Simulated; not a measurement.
Kinetic energies: the exact non-interacting value of the Kohn-Sham orbitals and orbital-free approximations, as 100 (|E| - |E exact|)/|E exact|, negative where the magnitude is too small. Species: N [He] 2s2 2p3; Zn2+ [Ar] 3d10; Ac2+ [Rn] 7s1; As4+ [Ar] 3d10 4s1. Method: non-relativistic Kohn-Sham, LDA (Slater exchange, Perdew-Wang correlation), spin-polarised, spherical densities, point nucleus; computed with a radial shooting solver on a logarithmic mesh with Libxc functionals. Every spin shell is full or empty, so the densities are truly spherical. Functionals are evaluated on that one density, not self-consistently.

[
 {"functional": "exact (hartree)", "N": "53.8601", "Zn2+": "1773.69", "Ac2+": "23709.0", "As4+": "2226.67"},
 {"functional": "Thomas-Fermi", "N": "-9.19", "Zn2+": "-6.36", "Ac2+": "-4.45", "As4+": "-6.11"},
 {"functional": "von Weizsacker", "N": "-19.27", "Zn2+": "-50.69", "Ac2+": "-65.87", "As4+": "-52.18"},
 {"functional": "TF + vW", "N": "+71.53", "Zn2+": "+42.94", "Ac2+": "+29.69", "As4+": "+41.71"},
 {"functional": "TF + vW/9", "N": "-0.22", "Zn2+": "-0.89", "Ac2+": "-0.65", "As4+": "-0.80"},
 {"functional": "TF + vW/5", "N": "+6.95", "Zn2+": "+3.50", "Ac2+": "+2.38", "As4+": "+3.45"},
 {"functional": "LC94", "N": "+0.07", "Zn2+": "-0.12", "Ac2+": "+0.04", "As4+": "-0.04"},
 {"functional": "APBEK", "N": "+0.15", "Zn2+": "-0.04", "Ac2+": "+0.06", "As4+": "+0.04"},
 {"functional": "revAPBEK", "N": "+0.79", "Zn2+": "+0.20", "Ac2+": "+0.19", "As4+": "+0.27"},
 {"functional": "Perdew 92", "N": "-0.21", "Zn2+": "-0.87", "Ac2+": "-0.65", "As4+": "-0.79"},
 {"functional": "Thakkar", "N": "+0.16", "Zn2+": "-0.57", "Ac2+": "-0.80", "As4+": "-0.52"},
 {"functional": "Pearson", "N": "-3.19", "Zn2+": "-1.31", "Ac2+": "-0.79", "As4+": "-1.19"},
 {"functional": "LKT", "N": "+44.69", "Zn2+": "+23.31", "Ac2+": "+15.28", "As4+": "+22.56"},
 {"functional": "PG1", "N": "+37.76", "Zn2+": "+18.46", "Ac2+": "+11.90", "As4+": "+17.86"},
 {"functional": "DePristo-Kress", "N": "-0.76", "Zn2+": "-0.21", "Ac2+": "-0.19", "As4+": "-0.14"},
 {"functional": "Ernzerhof", "N": "+1.21", "Zn2+": "-0.50", "Ac2+": "-0.46", "As4+": "-0.42"}
]

Time and hardware: 4 timed runs behind this took 0.09 to 0.26 s of wall time each, on one thread (processor not recorded).
